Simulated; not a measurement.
Am LXVII, 29 electrons, occupied as [Ar] 3d10 4s1 (the NIST ground configuration).

Calculated with a radial shooting solver on a logarithmic mesh with Libxc functionals: non-relativistic Kohn-Sham, PBE, spin-polarised, spherical densities, point nucleus; open shells are filled with parallel spins first (spin-orbit coupling, left out, can overturn this in heavy ions); relativity is left out, which matters for an element this heavy.

Energy parts (hartree):
| part | energy |
|---|---|
| total | -23840.5580 |
| kinetic | 23838.9004 |
| electron-nucleus | -50973.7806 |
| Hartree | 3588.6373 |
| exchange-correlation | -294.3151 |

Orbitals (lengths in bohr, moments of r in powers of bohr):
| orbital | occ. | eigenvalue (hartree) | <1/r> |
|---|---|---|---|
| 1s up | 1 | -4100.990 | 94.45 |
| 1s down | 1 | -4100.935 | 94.45 |
| 2s up | 1 | -840.1884 | 22.49 |
| 2s down | 1 | -840.1515 | 22.49 |
| 2p up | 3 | -819.3525 | 22.53 |
| 2p down | 3 | -819.3148 | 22.53 |
| 3s up | 1 | -317.3285 | 9.121 |
| 3s down | 1 | -317.2467 | 9.123 |
| 3p up | 3 | -307.5859 | 9.079 |
| 3p down | 3 | -307.5102 | 9.081 |
| 3d up | 5 | -289.9131 | 9.001 |
| 3d down | 5 | -289.8554 | 9.002 |
| 4s up | 1 | -165.0292 | 4.794 |
| 4s down | 0 | -164.6670 | 4.801 |

The highest occupied level is 4s up at -4490.7 eV. Spin moment in Bohr magnetons: 1. Summed over all electrons, <r^2> = 0.5557 bohr^2, which gives a Langevin (diamagnetic) susceptibility term of -0.44 x 10^-6 cm^3/mol. The density falls to 0.001 e/bohr^3 at r = 0.70 bohr. Virial ratio -V/T = 2.00007.

Time and hardware: the run behind this took 0.11 s of wall time on one thread (processor not recorded).
